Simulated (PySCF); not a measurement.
Bond curve of BAt

Set-up: basis B def2-TZVPP, At def2-TZVPP with ECP60; scalar-relativistic core potentials; PySCF 2.14. Energies in eV from B + At in their ground configurations at the same level. State: ¹Σ⁺ (singlet), closed shell.

All columns are TPSSh. A positive dipole means B(−)At(+).

```tsv
R (Å)	E (eV)	μ (D)	Mulliken charge on B (basis-dependent)	HOMO (eV)	LUMO (eV)	Mayer bond order	⟨S²⟩
1.920	-2.512	3.22	-0.26	-5.71	-2.25	1.70	0.00
2.010	-2.983	2.74	-0.19	-5.97	-2.39	1.64	0.00
2.099	-3.247	2.24	-0.13	-6.21	-2.53	1.59	0.00
2.166	-3.344	1.85	-0.09	-6.38	-2.65	1.55	0.00
2.233	-3.377	1.46	-0.05	-6.54	-2.76	1.51	0.00
2.300	-3.360	1.08	-0.01	-6.68	-2.88	1.48	0.00
2.389	-3.279	0.57	0.03	-6.83	-3.03	1.43	0.00
2.501	-3.112	-0.05	0.09	-6.97	-3.23	1.38	0.00
2.635	-2.855	-0.76	0.14	-6.92	-3.45	1.32	0.00
2.814	-2.465	-1.65	0.19	-6.67	-3.73	1.25	0.00
```

A fit through these points gives, at Re = 2.241 Å, μ = 1.42 D and dμ/dR = -5.78 D/Å; the reduced mass is 10.46 u.

Question: How strong is the fundamental in the double-harmonic approximation, I = 42.26·(dμ/dR)²/μred km/mol?

Answer: I = 42.26·(-5.78)²/10.46 = 135 km/mol at TPSSh.

These are scalar-relativistic numbers at best; spin–orbit coupling would shift them, the dissociation energy most.
